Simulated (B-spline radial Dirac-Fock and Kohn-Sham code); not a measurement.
**Cf⁴⁺: non-radiative channels of the 3d3/2 vacancy**

System: the Cf⁴⁺ ion, configuration [Rn] 5f8.

Level of theory: a relativistic independent-particle model: LDA orbitals of the hole state, radiative multipoles to third order, Auger rates from the Coulomb interaction with a continuum orbital, Dirac-Fock energies; a radial finite-basis atomic code. Kinetic energies are configuration averages from the vacuum level; the two-hole energies are estimated from single-hole states.

```tsv
transition	kinetic energy (eV)	width (meV)	share (%)
M4-M5O4	16.28	204	4.8
M4-M5O6	160.9	137	3.2
M4-N1N4	1570.9	115	2.7
M4-N2N4	1766.4	104	2.4
M4-N1N6	2026.4	73.8	1.7
M4-N3N4	2096.2	193	4.5
M4-N2N6	2218.8	60.7	1.4
M4-N2N7	2232.8	35.5	0.8
M4-N4N4	2396.6	183	4.3
M4-N4N5	2456.2	353	8.3
M4-N4N6	2856.7	229	5.4
M4-N4N7	2868.9	267	6.3
M4-N5N6	2913.5	278	6.5
M4-N4O3	3150.0	47.4	1.1
M4-N4O4	3271.2	63.4	1.5
M4-N4O5	3283.7	72.3	1.7
M4-N6N6	3310.7	276	6.5
M4-N6N7	3325.5	786	18.5
M4-N5O4	3330.4	48.6	1.1
M4-N6O4	3728.7	34.9	0.8
M4-N6O5	3741.6	53.5	1.3
M4-N6O6	3872.6	33.2	0.8
M4-N6O7	3874.3	51.1	1.2
M4-N7O6	3888.2	40.8	1.0
```

The listed channels hold 88 % of the non-radiative rate. Summed by principal shells, of 4.25 eV in all: MNN 72.1 %, MNO 16.8 %, MMO 9.1 %, MOO 1.0 %, MNP 0.7 %, MMP 0.3 %.

Values without a named source are computed, but for edge energies of neutral atoms, which are taken from tables.
